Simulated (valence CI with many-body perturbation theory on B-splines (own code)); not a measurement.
**E1 line list for Lv¹⁰¹⁺**

Level of theory: relativistic CI+MBPT: five valence electrons over a frozen Dirac-Fock core [Ne], radial functions for each j: 11 s, 11 p, 10 d, 8 f, 5 g, 2 h, with the one-electron correlation potential Σ1, the two-electron term Σ2, the three-electron term Σ3, Breit, model QED; selected CI, second order for the rest, scaled by the run's own slope (own B-spline code, finite nucleus).

No measured spectrum was set against this ion. As an estimate, large intervals hold to a few tenths of a per cent, small ones and those within an open d or f shell to about a per cent. Among the levels kept, up to 4100 cm⁻¹ of a level comes from second order outside the variational space, and about a tenth of that is noise between levels of different J, which matters for small intervals. The start configuration was taken from a lighter ion of the sequence.

Lines 151 to 200 of 523 in falling wavelength, among levels below 667.04 Ry, chosen from the strongest by gf and those to the six lowest levels. Wavelengths and rates use the calculated energies. Electric multipoles are in the length gauge with retardation, E1 and E2 with the static RPA response of the core. Weak lines are less certain than strong ones. Lines between different terms over intervals too small for the method are left out, as are lines whose strength nearly cancels.

Levels are named by their leading jj configuration (3d3/2^4 stands for four electrons in 3d with j = 3/2), which in mixed levels can hold well under half, so a name can repeat and another be missing. Letters in brackets count levels of one name in rising energy.

```tsv
λ vac (Å)	Upper	Lower	A (s⁻¹)	S (a.u.)
3.130	(3s 3p1/2 3p3/2^2 3d3/2) J=5/2 [a]	(3s^2 3p1/2 3p3/2 3d3/2) J=3/2 [a]	2.46e+13	2.23e-03
3.127	(3s 3p1/2 3p3/2^2 3d5/2) J=7/2 [a]	(3s^2 3p1/2 3p3/2 3d5/2) J=7/2 [a]	3.73e+13	4.51e-03
3.124	(3p1/2^2 3p3/2^2 3d3/2) J=7/2	(3s^2 3p1/2 3d3/2^2) J=5/2	1.47e+13	1.77e-03
3.123	(3s 3p1/2 3p3/2^2 3d3/2) J=3/2 [e]	(3s^2 3p1/2 3p3/2 3d3/2) J=1/2 [b]	3.84e+13	2.31e-03
3.122	(3s 3p1/2 3p3/2^2 3d3/2) J=3/2 [a]	(3s 3p1/2^2 3p3/2^2) J=3/2	2.53e+13	1.52e-03
3.121	(3s 3p1/2 3p3/2^2 3d3/2) J=5/2 [a]	(3s^2 3p1/2 3p3/2 3d3/2) J=5/2 [a]	1.37e+13	1.23e-03
3.116	(3s 3p1/2^2 3p3/2 3d3/2) J=5/2 [a]	(3s^2 3p1/2^2 3d3/2) J=3/2	8.64e+11	7.74e-05
3.116	(3s 3p1/2 3p3/2^2 3d5/2) J=11/2	(3s^2 3p1/2 3p3/2 3d5/2) J=9/2	4.20e+13	7.53e-03
3.115	(3s 3p1/2 3p3/2^3) J=3/2 [a]	(3s^2 3p1/2 3p3/2^2) J=5/2	1.73e+12	1.03e-04
3.114	(3s 3p1/2 3p3/2^2 3d5/2) J=1/2 [a]	(3s^2 3p1/2 3p3/2 3d5/2) J=3/2 [a]	5.69e+13	1.70e-03
3.114	(3s 3p1/2^2 3p3/2 3d3/2) J=3/2 [a]	(3s^2 3p1/2^2 3d3/2) J=3/2	6.85e+12	4.08e-04
3.113	(3s 3p1/2 3p3/2^2 3d5/2) J=9/2 [b]	(3s^2 3p1/2 3p3/2 3d5/2) J=9/2	3.13e+13	4.66e-03
3.113	(3s 3p1/2^2 3p3/2 3d5/2) J=5/2 [a]	(3s^2 3p1/2^2 3d5/2) J=5/2	2.29e+13	2.04e-03
3.110	(3s 3p1/2^2 3p3/2^2) J=5/2	(3s^2 3p1/2^2 3p3/2) J=3/2	3.18e+13	2.83e-03
3.110	(3s 3p1/2 3p3/2^2 3d5/2) J=7/2 [b]	(3s^2 3p1/2 3p3/2 3d5/2) J=5/2 [b]	1.62e+13	1.92e-03
3.109	(3s 3p1/2^2 3p3/2 3d3/2) J=1/2 [a]	(3s^2 3p1/2^2 3d3/2) J=3/2	1.00e+12	2.97e-05
3.107	(3s 3p1/2 3p3/2^2 3d3/2) J=7/2 [c]	(3s^2 3p1/2 3p3/2 3d3/2) J=5/2 [b]	8.20e+13	9.71e-03
3.107	(3s 3p1/2 3p3/2^2 3d3/2) J=5/2 [a]	(3s 3p1/2^2 3p3/2^2) J=3/2	1.83e+13	1.63e-03
3.106	(3s 3p1/2 3p3/2^2 3d3/2) J=7/2 [a]	(3s^2 3p1/2 3p3/2 3d3/2) J=5/2 [a]	7.13e+13	8.43e-03
3.105	(3s 3p1/2 3p3/2^2 3d5/2) J=9/2 [c]	(3s^2 3p1/2 3p3/2 3d5/2) J=7/2 [b]	4.89e+13	7.23e-03
3.103	(3s 3p1/2 3p3/2^2 3d3/2) J=9/2	(3s^2 3p1/2 3p3/2 3d3/2) J=7/2	7.21e+13	1.06e-02
3.103	(3s 3p1/2^2 3p3/2 3d5/2) J=7/2 [a]	(3s^2 3p1/2^2 3d5/2) J=5/2	2.32e+12	2.74e-04
3.102	(3s 3p1/2 3p3/2^3) J=3/2 [a]	(3s^2 3p1/2 3p3/2^2) J=3/2	9.56e+13	5.63e-03
3.102	(3s 3p1/2 3p3/2^2 3d5/2) J=3/2 [b]	(3s^2 3p1/2 3p3/2 3d5/2) J=5/2 [b]	2.55e+13	1.50e-03
3.101	(3s 3p1/2 3p3/2 3d3/2^2) J=3/2 [g]	(3s^2 3p1/2 3d3/2^2) J=3/2	4.79e+13	2.82e-03
3.101	(3s 3p1/2 3p3/2^2 3d3/2) J=5/2 [e]	(3s^2 3p1/2 3p3/2 3d3/2) J=3/2 [b]	4.00e+13	3.53e-03
3.097	(3s 3p1/2 3p3/2^2 3d5/2) J=5/2 [a]	(3s^2 3p1/2 3p3/2 3d5/2) J=3/2 [a]	3.79e+13	3.33e-03
3.097	(3s 3p1/2 3p3/2^2 3d5/2) J=7/2 [c]	(3s^2 3p1/2 3p3/2 3d5/2) J=5/2 [b]	5.04e+13	5.92e-03
3.095	(3p1/2^2 3p3/2^2 3d3/2) J=1/2	(3s 3p1/2^2 3p3/2 3d3/2) J=1/2 [b]	7.88e+13	2.31e-03
3.095	(3s 3p1/2^2 3p3/2 3d5/2) J=3/2 [a]	(3s^2 3p1/2^2 3d5/2) J=5/2	1.65e+13	9.64e-04
3.095	(3s 3p1/2 3p3/2^2 3d5/2) J=3/2 [c]	(3s^2 3p1/2 3p3/2 3d5/2) J=1/2	5.57e+13	3.26e-03
3.094	(3s 3p1/2 3p3/2^2 3d3/2) J=3/2 [b]	(3s^2 3p1/2 3p3/2 3d3/2) J=3/2 [a]	3.24e+13	1.89e-03
3.094	(3s 3p1/2 3p3/2^2 3d5/2) J=5/2 [c]	(3s^2 3p1/2 3p3/2 3d5/2) J=5/2 [b]	5.06e+13	4.44e-03
3.094	(3s 3p1/2 3p3/2^2 3d3/2) J=3/2 [b]	(3s^2 3p1/2 3p3/2 3d3/2) J=1/2 [a]	3.30e+13	1.93e-03
3.093	(3s 3p1/2 3p3/2^2 3d5/2) J=3/2 [a]	(3s^2 3p1/2 3p3/2 3d5/2) J=5/2 [a]	6.44e+13	3.76e-03
3.091	(3s 3p1/2 3p3/2^2 3d3/2) J=1/2 [c]	(3s^2 3p1/2 3p3/2 3d3/2) J=3/2 [b]	6.42e+13	1.87e-03
3.091	(3s 3p1/2 3p3/2^2 3d5/2) J=5/2 [b]	(3s^2 3p1/2 3p3/2 3d5/2) J=5/2 [a]	1.47e+13	1.29e-03
3.091	(3s 3p1/2 3p3/2 3d3/2^2) J=3/2 [g]	(3s^2 3p1/2 3d3/2^2) J=1/2	3.67e+13	2.14e-03
3.091	(3s 3p1/2 3p3/2^2 3d5/2) J=7/2 [b]	(3s^2 3p1/2 3p3/2 3d5/2) J=5/2 [a]	4.83e+13	5.63e-03
3.090	(3s 3p1/2 3p3/2^2 3d5/2) J=5/2 [e]	(3s^2 3p1/2 3p3/2 3d5/2) J=3/2 [b]	6.03e+13	5.27e-03
3.088	(3s 3p1/2 3p3/2^2 3d5/2) J=5/2 [d]	(3s^2 3p1/2 3p3/2 3d5/2) J=7/2 [b]	3.13e+13	2.73e-03
3.087	(3s 3p1/2 3p3/2^2 3d3/2) J=3/2 [g]	(3s^2 3p1/2 3p3/2 3d3/2) J=3/2 [b]	7.27e+13	4.22e-03
3.087	(3p1/2^2 3p3/2^2 3d3/2) J=7/2	(3s 3p1/2^2 3p3/2 3d3/2) J=5/2 [b]	1.06e+14	1.24e-02
3.086	(3s 3p1/2 3p3/2^2 3d3/2) J=1/2 [c]	(3s^2 3p1/2 3p3/2 3d3/2) J=1/2 [b]	1.03e+14	2.99e-03
3.086	(3s 3p1/2 3p3/2^2 3d5/2) J=5/2 [b]	(3s^2 3p1/2 3p3/2 3d5/2) J=3/2 [a]	1.34e+13	1.17e-03
3.086	(3s 3p1/2 3p3/2^3) J=5/2	(3s^2 3p1/2 3p3/2^2) J=5/2	1.11e+14	9.64e-03
3.086	(3s 3p1/2^2 3p3/2 3d5/2) J=7/2 [b]	(3s^2 3p1/2^2 3d5/2) J=5/2	9.04e+13	1.05e-02
3.085	(3s 3p1/2 3p3/2^2 3d5/2) J=1/2 [c]	(3s^2 3p1/2 3p3/2 3d5/2) J=1/2	4.88e+13	1.41e-03
3.084	(3s 3p1/2 3p3/2^3) J=1/2	(3s^2 3p1/2 3p3/2^2) J=1/2	1.01e+14	2.92e-03
3.083	(3s 3p1/2 3p3/2^2 3d5/2) J=1/2 [c]	(3s^2 3p1/2 3p3/2 3d5/2) J=3/2 [b]	6.32e+13	1.83e-03
```

Time and hardware: the run behind this took 2.7 min of wall time on one thread of Arm Neoverse V2. The host was shared with other jobs.
